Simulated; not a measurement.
All-electron atom: the zirconium ion Zr14+ in [Ar] 3d(3/2: 3, 5/2: 5). All-electron calculation, Dirac Kohn-Sham, relativistic LDA (MacDonald-Vosko exchange, VWN5 correlation), spin-unpolarised, spherical densities, finite nucleus; Fermi nuclear charge, rms radius 4.2694 fm. Program: a radial shooting solver on a logarithmic mesh with Libxc functionals.

Normalised radial functions P(r) = r R(r) (large component), r in bohr:

| r | 2p1/2 | 2p3/2 | 3p3/2 |
|---|---|---|---|
| 0.003079 | 0.0270 | 0.0161 | 0.0072 |
| 0.004343 | 0.0464 | 0.0311 | 0.0138 |
| 0.006078 | 0.0798 | 0.0583 | 0.0260 |
| 0.008505 | 0.1379 | 0.1081 | 0.0481 |
| 0.0119 | 0.2375 | 0.1966 | 0.0874 |
| 0.01665 | 0.4032 | 0.3484 | 0.1545 |
| 0.0233 | 0.6660 | 0.5954 | 0.2628 |
| 0.03261 | 1.0533 | 0.9683 | 0.4233 |
| 0.046 | 1.5761 | 1.4838 | 0.6354 |
| 0.06437 | 2.1304 | 2.0472 | 0.8381 |
| 0.09007 | 2.5368 | 2.4851 | 0.9125 |
| 0.126 | 2.5399 | 2.5368 | 0.6770 |
| 0.1764 | 2.0101 | 2.0499 | 0.0151 |
| 0.2468 | 1.1575 | 1.2092 | -0.9047 |
| 0.3454 | 0.4342 | 0.4672 | -1.5656 |
| 0.4872 | 0.0874 | 0.0978 | -1.5003 |
| 0.6817 | 0.0083 | 0.0097 | -0.8710 |
| 0.954 | 0.0003 | 0.0003 | -0.2825 |
| 1.335 | 0.0000 | 0.0000 | -0.0425 |

2p1/2: eigenvalue -2608.8 eV, 0 radial nodes, <r> = 0.139 bohr, 90 % of the charge inside 0.227 bohr. 2p3/2: eigenvalue -2523.3 eV, 0 radial nodes, <r> = 0.143 bohr, 90 % of the charge inside 0.233 bohr. 3p3/2: eigenvalue -635.90 eV, 1 radial node at r = 0.177 bohr, <r> = 0.448 bohr, 90 % of the charge inside 0.674 bohr.

Time and hardware: the calculation behind this took 0.16 s of wall time on one thread (processor not recorded).
